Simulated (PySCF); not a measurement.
**Radial density of Cf⁶⁰⁺ (californium, charge +60)**

BP86, [Kr] 4d2, high-spin 3F determinant. All numbers are calculated (PySCF 2.14, the spin-free X2C one-electron Hamiltonian (Gaussian nucleus), in an uncontracted even-tempered set (18 s from 9.5 bohr⁻², ratio 2.5; 14 p from 12 bohr⁻², ratio 2.5; 8 d from 12 bohr⁻², ratio 2.5; 4 f from 50 bohr⁻², ratio 2.7; 3 g from 75 bohr⁻², ratio 2.7)).

| r (bohr) | 4πr²ρ (e/bohr) | 4πr²(ρα − ρβ) |
| --- | --- | --- |
| 0.0110 | 136.8 | 0.0038 |
| 0.0186 | 131.5 | 0.0584 |
| 0.0312 | 187.0 | 0.5084 |
| 0.0525 | 165.1 | 2.4819 |
| 0.0884 | 162.2 | 3.8829 |
| 0.149 | 123.6 | -0.0085 |
| 0.250 | 58.99 | 9.1620 |
| 0.421 | 12.85 | 2.5514 |
| 0.707 | 0.04714 | 0.0149 |

Densities and radii are taken from the X2C orbitals without a picture-change correction, which distorts them close to the nucleus.

Spin-orbit coupling is strong in this species (close to jj coupling), so the high-spin LS determinant is a model state, not a physical level.

Problem. Where is the radial spin density 4πr²(ρα − ρβ) most negative, and why is it negative at all?

Solution. Around r = 0.149 bohr, down to -0.0085 e/bohr: exchange with the open shell polarises the paired shells in an unrestricted calculation.
